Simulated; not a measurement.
All-electron atom: Lr21+ in [Hg] 5f2. Method: Dirac Kohn-Sham, PBEsol, spin-unpolarised, spherical densities, finite nucleus; open shells fill j = l - 1/2 first; Fermi nuclear charge, rms radius 5.95 fm (estimated from 0.836 A^(1/3) + 0.57 fm); computed with a radial shooting solver on a logarithmic mesh with Libxc functionals.

Unscreened Slater integrals over Kohn-Sham orbitals (eV). Large and small components are both included. Empty in this configuration: 5f7/2.

integral,value
"F0(5f5/2,5f5/2)",33.348
"F2(5f5/2,5f5/2)",17.372
"F4(5f5/2,5f5/2)",11.794
"F0(5f5/2,6s1/2)",28.027
"G3(5f5/2,6s1/2)",6.5417
"F0(5f5/2,5d5/2)",34.914
"F2(5f5/2,5d5/2)",18.158
"F4(5f5/2,5d5/2)",12.347
"G1(5f5/2,5d5/2)",22.531
"G3(5f5/2,5d5/2)",14.402
"G5(5f5/2,5d5/2)",10.482
"F0(5f5/2,5d3/2)",35.375
"F2(5f5/2,5d3/2)",18.262
"G1(5f5/2,5d3/2)",22.649
"G3(5f5/2,5d3/2)",14.414
"F0(5f5/2,5f7/2)",33.137
"F2(5f5/2,5f7/2)",17.270
"F4(5f5/2,5f7/2)",11.726
"G2(5f5/2,5f7/2)",17.224
"G4(5f5/2,5f7/2)",11.699
"G6(5f5/2,5f7/2)",8.7898
"F0(6s1/2,6s1/2)",25.268
"F0(6s1/2,5d5/2)",28.826
"G2(6s1/2,5d5/2)",5.3114
"F0(6s1/2,5d3/2)",29.045
"G2(6s1/2,5d3/2)",4.7757
"F0(6s1/2,5f7/2)",27.922
"G3(6s1/2,5f7/2)",6.7315
"F0(5d5/2,5d5/2)",36.805
"F2(5d5/2,5d5/2)",19.532
"F4(5d5/2,5d5/2)",13.470
"F0(5d5/2,5d3/2)",37.360
"F2(5d5/2,5d3/2)",19.779
"G2(5d5/2,5d3/2)",19.678
"G4(5d5/2,5d3/2)",13.576
"F0(5d5/2,5f7/2)",34.667
"F2(5d5/2,5f7/2)",17.997
"F4(5d5/2,5f7/2)",12.226
"G1(5d5/2,5f7/2)",22.347
"G3(5d5/2,5f7/2)",14.266
"G5(5d5/2,5f7/2)",10.381
"F0(5d3/2,5d3/2)",37.954
"F2(5d3/2,5d3/2)",20.102
"F0(5d3/2,5f7/2)",35.114
"F2(5d3/2,5f7/2)",18.076
"G3(5d3/2,5f7/2)",14.190
"G5(5d3/2,5f7/2)",10.316
"F0(5f7/2,5f7/2)",32.932
"F2(5f7/2,5f7/2)",17.177
"F4(5f7/2,5f7/2)",11.667
"F6(5f7/2,5f7/2)",8.7664

Run time: the calculation behind this took 0.16 s of wall time on one thread (processor not recorded).
